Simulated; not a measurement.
Reactions of BrF$_{2}$H$_{3}$Si$_{2}$ (`F[SiH2][SiH](F)Br`).

Computed with an electronic-structure code on PBE0-D4/def2-TZVP structures; ΔE is electronic, products minus reactants. CCSD(T)/CBS is the MP2 limit (def2-TZVPP, def2-QZVPP) plus CCSD(T) − MP2 in def2-TZVPP, frozen cores. This one scheme is used for every species. DFT in def2-TZVPP. def2 core potentials past Kr. For Br, In outer-core shells are correlated without core-valence functions, which leaves a few kJ/mol of doubt a bond. Scalar relativity is left out up to krypton. Each species was taken in one conformer, which may not be the lowest. Close contacts that the SMILES don't draw, and that count in the energies: Br···In 3.07 Å in `[CH3][InH][CH2]Br`; Br···B 2.66 Å in `B[SiH](F)Br`.

```tsv
reaction	CCSD(T)/CBS(def2) (kJ/mol)
`F[SiH2][SiH](F)Br` + `CC1=C(F)C1` → `C[SiH](F)[SiH2]F` + `FC1=C(Br)C1`	135
`F[SiH2][SiH](F)Br` + `[CH3][InH][CH2]O` → `O[SiH](F)[SiH2]F` + `[CH3][InH][CH2]Br`	-81
`F[SiH2][SiH](F)Br` + `BN[SiH2][SiH3]` → `F[SiH2]N[SiH2][SiH3]` + `B[SiH](F)Br`	64
`F[SiH2][SiH](F)Br` + `C=CC=N` → `N=C[SiH2]F` + `C=C[SiH](F)Br`	?
`F[SiH2][SiH](F)Br` + `B[SiH2]BO` → `OB[SiH2][SiH2]F` + `B[SiH](F)Br`	-14
`F[SiH2][SiH](F)Br` + `[SiH3]NCS` → `F[SiH](Br)N[SiH3]` + `F[SiH2]CS`	-178
`F[SiH2][SiH](F)Br` + `C#CC=C` → `C#C[SiH2]F` + `C=C[SiH](F)Br`	-78
`F[SiH2][SiH](F)Br` + `C=CB(F)F` → `C=C[SiH](F)[SiH2]F` + `FB(F)Br`	?
`F[SiH2][SiH](F)Br` + `CNB(C)C` → `CN[SiH](F)Br` + `CB(C)[SiH2]F`	65
`F[SiH2][SiH](F)Br` + BH₃ → `B[SiH](F)Br` + `F[SiH3]`	?
```

Problem. Fill in the missing values. (An estimate is asked.)

Solution. Computed: `F[SiH2][SiH](F)Br` + `C=CC=N` → `N=C[SiH2]F` + `C=C[SiH](F)Br`: -30.8 kJ/mol; `F[SiH2][SiH](F)Br` + `C=CB(F)F` → `C=C[SiH](F)[SiH2]F` + `FB(F)Br`: +55.1 kJ/mol; `F[SiH2][SiH](F)Br` + BH₃ → `B[SiH](F)Br` + `F[SiH3]`: +1.4 kJ/mol.

Largest T1 diagnostic: 0.016, for `B[SiH2]BO`.

Wall-clock times of runs on species here (4 to 15 atoms): PBE0-D4/def2-TZVPP single point (28 runs), 0.45 to 6.5 s each on 2 to 4 threads, plus one NVIDIA H100 GPU for one of the runs; PBE0-D4/def2-TZVP vibrational analysis (19 runs), 3.5 s to 4.4 min each on 2 to 4 threads, plus one NVIDIA H100 GPU for one of the runs. They ran on various AMD EPYC, Arm Neoverse and Intel Xeon processors (where recorded). Some hosts and some GPUs were shared with other jobs. The program was a development build.
